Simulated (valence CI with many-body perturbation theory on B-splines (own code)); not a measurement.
Ts85+: what the settings do

Computed by relativistic CI+MBPT: four valence electrons over a frozen Dirac-Fock core [Ar] 3d10, radial functions for each j: 6 s, 6 p, 5 d, 3 f, 1 g, with the one-electron correlation potential Σ1, the two-electron term Σ2, the three-electron term Σ3, Breit, model QED; selected CI, second order for the rest, scaled by the run's own slope (own B-spline code, finite nucleus).

No measured spectrum was set against this ion. As an estimate, large intervals hold to a few tenths of a per cent, small ones and those within an open d or f shell to about a per cent. The start configuration was taken from a lighter ion of the sequence.

The reference run has the lowest level (4s^2 4p1/2^2) J=0 and an ionisation energy of 8768.06 eV. Its largest variational space holds 9999 state functions.

Levels are named by their leading jj configuration (3d3/2^4 stands for four electrons in 3d with j = 3/2), which in mixed levels can hold well under half, so a name can repeat and another be missing.

Changed runs:
A. highest l in the core sums 6 → 5
B. scale of Σ1 1 → 0.8
C. Breit term on → off; QED terms on → off
D. Davidson iteration limit 60 → 3 (bad on purpose)

Excitation energies of the reference run in cm⁻¹, and shifts in cm⁻¹:

```tsv
Level	Reference	A	B	C	D
(4s^2 4p1/2 4p3/2) J=1	10013700	+64	-1735	+111619	0
(4s^2 4p1/2 4p3/2) J=2	10069500	+64	-1732	+113803	0
(4s 4p1/2^2 4p3/2) J=2	11796700	+109	-1120	+103015	0
(4s 4p1/2^2 4p3/2) J=1	12001200	+101	-1110	+102792	0
(4s^2 4p1/2 4d3/2) J=2	12552500	-71	-865	+135231	0
(4s^2 4p1/2 4d3/2) J=1	12851300	-64	-888	+133087	0
(4s 4p1/2^2 4d3/2) J=1	14355500	-26	-253	+120731	0
(4s^2 4p1/2 4d5/2) J=2	14414000	-54	-1415	+153729	0
(4s 4p1/2^2 4d3/2) J=2	14422100	-27	-256	+123197	0
(4s^2 4p1/2 4d5/2) J=3	14437000	-55	-1416	+157114	0
(4s 4p1/2^2 4d5/2) J=3	16179100	-14	-810	+146057	0
(4s 4p1/2^2 4d5/2) J=2	16301500	-12	-806	+143123	0
Ionisation energy (eV)	8768.06	+0.019	-0.58	+24.55	0
```

Run D: The Davidson iterations stopped at their limit.

Cost: 5 timed runs behind this (1 unconverged or failed) lasted 40 to 43 s of wall time each (median 42 s), on one thread of Arm Neoverse N1. The hosts were shared with other jobs.
